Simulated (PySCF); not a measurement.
## ²⁹Si chemical shifts

[PySCF 2.14.0 with density-fitted response routines: GFN2-xTB structure; PBE0/pcSseg-1 with gauge-including orbitals; averaged over atoms made equivalent by symmetry, fast rotation or ring inversion; non-relativistic; isolated molecule; a single conformation]

Shieldings were converted by a linear fit to measured shifts: ²⁹Si (scatter 8.9 ppm rms, 25.8 ppm with the 6 outliers that the fit left out vs TMS, solution or neat liquid). A few per cent of atoms miss by over 2 rms, more outside the fitted compound classes.

Task: Give the ²⁹Si shifts of `FC(F)(F)[C@@H]1C[C@H]1[SiH3]`, `C=C[C@H]([SiH3])OC(=O)OC`, `C=CCN1[SiH2]CC[SiH2]1`, `C/C=C/[Si@H]1CC[SiH2]N1`.

Result: 
```tsv
compound	environment	δ (ppm)
FC(F)(F)[C@@H]1C[C@H]1[SiH3]	silicon bonded to C, 3 H	-57.2
C=C[C@H]([SiH3])OC(=O)OC	silicon bonded to C, 3 H	-61.3
C=CCN1[SiH2]CC[SiH2]1	silicon bonded to C, N, 2 H, in a 5-membered ring (×2)	-24.2
[CH3:1]/[CH:2]=[CH:3]/[Si@H:4]1[CH2:5][CH2:6][SiH2:7][NH:8]1	Si4: silicon bonded to 2 C, N, H, in a 5-membered ring	-15.9
[CH3:1]/[CH:2]=[CH:3]/[Si@H:4]1[CH2:5][CH2:6][SiH2:7][NH:8]1	Si7: silicon bonded to C, N, 2 H, in a 5-membered ring	-27.1
```

Task: Match the shifts -23.7, -51.6, -68.3 ppm to `CC(C)(C)CS[SiH3]`, `C=CO[SiH2]CC(=O)OC`, `COC[C@H]1OCC(=O)[SiH2]1`.

Result: -23.7: C=CO[SiH2]CC(=O)OC (silicon bonded to C, O, 2 H); -51.6: CC(C)(C)CS[SiH3] (silicon bonded to S, 3 H); -68.3: COC[C@H]1OCC(=O)[SiH2]1 (silicon bonded to 2 C, 2 H, in a 5-membered ring).

Cost: 7 timed runs behind this (PBE0/pcSseg-1 NMR shielding; inputs of 15 to 21 atoms) needed 39 s to 2.4 min of wall time each (median 55 s), on one thread of various AMD EPYC, Arm Neoverse and Intel Xeon processors. The hosts were shared, so the times are rough.
